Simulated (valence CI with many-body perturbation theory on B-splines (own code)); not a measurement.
Results of a calculation; reference values are marked as such.
# Cm25+: input, log and results

Level of theory: valence CI with perturbative core correlation (CI+MBPT): three valence electrons over a frozen Dirac-Fock core [Xe] 4f14, radial functions for each j: 9 s, 9 p, 10 d, 8 f, 5 g, 3 h, 1 i, with the one-electron correlation potential Σ1 (screened to all orders), the two-electron term Σ2, the three-electron term Σ3, Breit, model QED; selected single and double excitations, second order for the rest (own B-spline code, finite nucleus).

Command, and the settings that its task file holds:

```sh
python run_cv.py task.json out
```

```
atom Cm  Z=96  mass_number=247  rms_radius_fm=5.8153
core [Xe] 4f14
valence 5d3
avg = 1
basis = L
breit = 1
cap = 40000
capref = 1200
cscale = 1
de = 0.0
dress = 0
eps = 2e-08
h = 0.27
hh = 1
l2 = 3
lcore = 6
maxit = 60
n2 = 5
natural = 1
nlev = 60
nno = [6, 6, 7, 6, 4, 3, 1]
nroot = 26
nsp = [3, 3, 3, 2, 1, 0, 0]
pt2 = 1
qed = 1
rpa = 1
s1 = 1
s2 = 1
s3 = 1
screen = 1
tol = 2e-05
```

It took 70 s on 1 thread of Arm Neoverse V2 (shared host).

Log. The first blocks belong to the next ion, which gives the ionisation energy. Fields: 2J, parity (1 odd), roots, reference size, generating configurations, candidates as configurations/state functions, variational space P, stored matrix elements, Davidson steps; e2 is the range of second-order energies in hartree. The first line gives the box (bohr), its intervals, the orbitals and the steps of their self-consistent field. Window is the range of levels sought, series limit the energy at which the first omitted orbital would enter, core excitation an estimate of the first excitation out of the core, left out the lowest levels not solved, and shifts from estimates the range by which levels moved from their first estimate, all in cm⁻¹.

```
rmax 7.2 intervals 60 orbitals 81 references ['5d3', '5d2 5f', '5d2 6s', '5d2 6p', '5d 5f2'] scf 4 t 1.8
2J=4 par=0 roots 2 ref 43 generators 2 cand 1141/1141 P 733/733 nnz 0 it 0
2J=4 par=0 roots 2 ref 43 generators 6 cand 451/451 P 939/939 nnz 0 it 0
   second order: generators 9 cand 245/245 e2 -0.00000 -0.00000
2J=0 par=0 roots 2 ref 16 generators 3 cand 345/345 P 325/325 nnz 0 it 0
2J=0 par=0 roots 2 ref 16 generators 6 cand 36/36 P 342/342 nnz 0 it 0
   second order: generators 10 cand 19/19 e2 -0.00000 -0.00000
reference levels 674, estimated 19, window 387625 1/cm; series limit 3331863, core excitation 892066
2J=3 par=0 roots 5 ref 71 generators 7 cand 5046/12835 P 1773/4733 nnz 5.8e+06 it 4
2J=3 par=0 roots 5 ref 71 generators 11 cand 5483/13887 P 2399/6360 nnz 9.6e+06 it 4
   second order: generators 22 cand 9858/24278 e2 -0.00002 -0.00001
2J=5 par=0 roots 5 ref 85 generators 4 cand 3987/12169 P 1794/5669 nnz 8.5e+06 it 4
2J=5 par=0 roots 5 ref 85 generators 9 cand 5946/18526 P 2485/7743 nnz 1.4e+07 it 5
   second order: generators 18 cand 8125/25882 e2 -0.00002 -0.00001
2J=7 par=0 roots 3 ref 80 generators 2 cand 2392/7095 P 1639/5275 nnz 7.5e+06 it 5
2J=7 par=0 roots 3 ref 80 generators 7 cand 6137/20880 P 2280/7332 nnz 1.3e+07 it 5
   second order: generators 11 cand 6978/24201 e2 -0.00002 -0.00001
2J=9 par=0 roots 3 ref 68 generators 3 cand 2091/6093 P 1580/4948 nnz 6.8e+06 it 4
2J=9 par=0 roots 3 ref 68 generators 8 cand 4362/14217 P 2105/6635 nnz 1.2e+07 it 4
   second order: generators 13 cand 6822/23559 e2 -0.00002 -0.00001
2J=1 par=0 roots 2 ref 40 generators 2 cand 1641/2608 P 1437/2366 nnz 0 it 4
2J=1 par=0 roots 2 ref 40 generators 6 cand 3721/6105 P 1952/3238 nnz 2.6e+06 it 4
   second order: generators 12 cand 6135/9801 e2 -0.00001 -0.00001
2J=11 par=0 roots 1 ref 44 generators 1 cand 1771/4790 P 1138/3298 nnz 3.5e+06 it 4
2J=11 par=0 roots 1 ref 44 generators 4 cand 5621/18020 P 1579/4563 nnz 5.9e+06 it 4
   second order: generators 8 cand 6572/21349 e2 -0.00002 -0.00002
left out: unestimated 1201365, estimated none, shifts from estimates -15 to 12
operators 6.1
```

The Davidson iterations converged.

No measured spectrum was set against this ion. As an estimate, terms of the open shell hold to 2 to 4 % of their energy, and close levels can change places. Only levels of the ground parity were solved; by the run's estimate the other parity begins above the list, which can be wrong where configurations are misplaced.

```
Valence energy                            : -79.83618 hartree
Ionisation energy                         : 690.56 eV (NIST: 689 ± 4 eV (theoretical))
Reference configurations for the orbitals : 5d3, 5d2 5f, 5d2 6s, 5d2 6p, 5d 5f2
Radial orbitals                           : 81
Box radius                                : 7.248 bohr
Largest variational space                 : 7743
Lowest levels                             : (5d3/2^3) J=3/2 0.0, (5d3/2^2 5d5/2) J=5/2 [a] 99560, (5d3/2^2 5d5/2) J=3/2 110670, (5d3/2^2 5d5/2) J=7/2 119410, (5d3/2^2 5d5/2) J=9/2 120500, (5d3/2^2 5d5/2) J=1/2 120820, (5d3/2^2 5d5/2) J=5/2 [b] 162680, (5d3/2 5d5/2^2) J=7/2 [a] 217030, (5d3/2 5d5/2^2) J=9/2 226280, (5d3/2 5d5/2^2) J=3/2 [a] 234190, (5d3/2 5d5/2^2) J=1/2 239600, (5d3/2 5d5/2^2) J=5/2 [a] 242370, (5d3/2 5d5/2^2) J=11/2 244800, (5d3/2 5d5/2^2) J=5/2 [b] 258410 cm⁻¹
```

Levels are named by their leading jj configuration (3d3/2^4 stands for four electrons in 3d with j = 3/2), which in mixed levels can hold well under half, so a name can repeat and another be missing. Letters in brackets count levels of one name in rising energy.
